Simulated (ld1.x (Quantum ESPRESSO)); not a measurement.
## Ge (Z = 32): TM pseudisation with BLYP, scalar-relativistic reference atom.

ld1.x (Quantum ESPRESSO) 7.5 input, shortened:

```
&input
   title='Ge', zed=32., rel=1, dft='BLYP', iswitch=3,
   config='[Ar] 3d10 4s2 4p1'
 /
 &inputp
   pseudotype=2, tm=.true., lloc=0,
   nlcc=.true., new_core_ps=.true.
 /
2
4P  2  1   1.00   0.00  2.05  2.05  0.0
4S  1  0   2.00   0.00  1.60  1.60  0.0
 &test
   configts(1)='4s2 4p1'
 /
```

All-electron outer shells of the reference configuration (BLYP, scalar-relativistic, ld1.x):

```csv
shell,level (eV),outermost node (bohr),outermost maximum (bohr)
4s,-19.83,0.77,1.71
4p,-11.20,0.82,2.08
```

Calculated quality:

| Property | Result |
| --- | --- |
| Cutoffs needed | 30 Ry and 45 Ry (the cutoffs (Ry, on a coarse ladder) from which the occupation-weighted sum of valence levels, in a spherical-Bessel basis at the reference potential, stays within 10 and 1 mRy of its value at 400 Ry) |
| Ghost test | no extra level below or beside the all-electron valence levels (p, s, d, f tested) (spherical-Bessel basis up to 400 Ry, 20 bohr box) |
| Largest excitation error | -178 meV (all-electron minus pseudo) for 4s1 4p0, out of 7 test configurations |

Generation and tests took about 1.5 s on one core of a shared server CPU.
